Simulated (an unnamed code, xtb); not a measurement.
**Two isomers of C6H3FO2**

Structure I is `Fc1cc2occc2o1`, a singlet and structure II is `O=C1C=CC(F)=CC1=O`, a singlet. Both are isolated molecules in the gas phase, relaxed with B3LYP-D3(BJ)/def2-SVP.

Runs give these differences E(II) − E(I): GFN2-xTB +150.0 kJ/mol; HF/STO-3G +118.6 kJ/mol (at GFN2-xTB geometries); r2SCAN-D4/def2-SVP −43.4 kJ/mol (at GFN2-xTB geometries).

**Question.** Estimate which is lower in electronic energy at CCSD(T)/def2-SVP + ΔMP2/def2-TZVPP, and by roughly how much.

**Answer.** The CCSD(T)/def2-SVP + ΔMP2/def2-TZVPP calculation puts structure II lower, by 61.0 kJ/mol.

The same difference at several levels:

| level | geometry | E(II) − E(I) (kJ/mol) | departure from the last row (kJ/mol) | job, with rough time for the two |
| --- | --- | --- | --- | --- |
| GFN2-xTB | GFN2-xTB | +150.0 | +211.1 | optimisation |
| HF/STO-3G | GFN2-xTB | +118.6 | +179.6 | single point, 0.42 s |
| r2SCAN-D4/def2-SVP | GFN2-xTB | −43.4 | +17.6 | single point, 3.9 s |
| B3LYP-D3(BJ)/def2-SVP | B3LYP-D3(BJ)/def2-SVP | −60.5 | +0.5 | optimisation, 26 s |
| HF/def2-SVP | B3LYP-D3(BJ)/def2-SVP | −92.1 | −31.1 | part of the CCSD(T) run |
| MP2/def2-SVP | B3LYP-D3(BJ)/def2-SVP | −46.2 | +14.8 | part of the CCSD(T) run |
| CCSD(T)/def2-SVP | B3LYP-D3(BJ)/def2-SVP | −68.9 | −7.8 | single point |
| CCSD(T)/def2-SVP + ΔMP2/def2-TZVPP | B3LYP-D3(BJ)/def2-SVP | −61.0 |  | single point, 1.7 min |

As drawn, II has 2 C=O, 4 C–C, 2 C=C in place of 5 C∷C, 4 C∷O (∷ is an aromatic bond). Structure I has 2 5-membered rings (with an aromatic ring), II a 6-membered ring.

GFN2-xTB, HF/STO-3G put the two in the other order. The largest departure from CCSD(T)/def2-SVP + ΔMP2/def2-TZVPP is that of GFN2-xTB, 211.1 kJ/mol. The last row adds to CCSD(T) the change of the MP2 difference between the two basis sets, here +7.8 kJ/mol.

With thermal terms from frequencies at re-optimised GFN2-xTB minima (ideal gas, soft modes damped towards free rotors, one conformer each, 298.15 K, 1 atm): the zero-point term adds −8.7 kJ/mol; ΔH is −66.4 and ΔG −74.3 kJ/mol.

The correlated steps freeze 9 core orbitals. Programs: unnamed code, xtb 6.7.1; the last row on 4 threads of Arm Neoverse V1 on a shared host.

Wall-clock times with 12 atoms in the input: unnamed code (10 runs), 0.2 to 41 s each. They ran on 4 threads of Arm Neoverse V1. Each time covers all that its run computed. The machines were shared with other jobs. The unnamed code was a development build.
